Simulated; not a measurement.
Species: the terbium ion Tb3+. Configuration: [Xe] 4f(up 5, down 3) (spins set by hand, not the high-spin state). Calculated with a radial shooting solver on a logarithmic mesh with Libxc functionals: scalar-relativistic Kohn-Sham, SCAN, spin-polarised, spherical densities, finite nucleus; meta-GGA in the generalised Kohn-Sham scheme; Fermi nuclear charge, rms radius 5.06 fm.

Normalised radial functions P(r) = r R(r), r in bohr:

r,5s down,5p down
0.003088,0.1034,0.0070
0.004681,0.1318,0.0141
0.007097,0.1557,0.0279
0.01076,0.1606,0.0534
0.01631,0.1227,0.0962
0.02472,0.0187,0.1568
0.03747,-0.1410,0.2143
0.0568,-0.2560,0.2059
0.08611,-0.1434,0.0465
0.1305,0.2154,-0.2283
0.1979,0.3490,-0.2931
0.2999,-0.1742,0.1288
0.4547,-0.5429,0.4851
0.6893,0.1828,-0.0070
1.045,0.9934,-0.7981
1.584,0.8029,-0.8747
2.401,0.2468,-0.3925
3.64,0.0240,-0.0667

5s down: eigenvalue -77.399 eV, 4 radial nodes at r = 0.0261, 0.103, 0.270, 0.641 bohr, <r> = 1.31 bohr, 90 % of the charge inside 1.88 bohr. 5p down: eigenvalue -53.176 eV, 3 radial nodes at r = 0.0928, 0.272, 0.687 bohr, <r> = 1.50 bohr, 90 % of the charge inside 2.19 bohr.

Cost: the calculation behind this needed 0.18 s of wall time on one thread (processor not recorded).
